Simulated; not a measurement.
The gradient vanishes at this geometry of [OH3]+.

```xyz
4

O      0.0000     0.0000     0.0000
H      0.9753     0.0000     0.0000
H     -0.4877     0.8446     0.0000
H     -0.4877    -0.8446     0.0000
```
Charge +1, spin multiplicity 1.

Problem. Is this stationary point a minimum or a saddle point for CAM-B3LYP/def2-TZVP, restricted? Give the evidence from the Hessian.

Solution. First-order saddle, 545i cm⁻¹. Modes (cm⁻¹): 545i, 1610, 1610, 3611, 3740, 3740. The lowest imaginary mode moves mainly H2, H3, H4. Stepping along it and relaxing lowers the energy by 0.95 kcal/mol: the bonds are kept, in a shape that is pyramidal, angles summing to 342° (that point against this one: another conformation or arrangement), and the point group is then C3v (minimum).
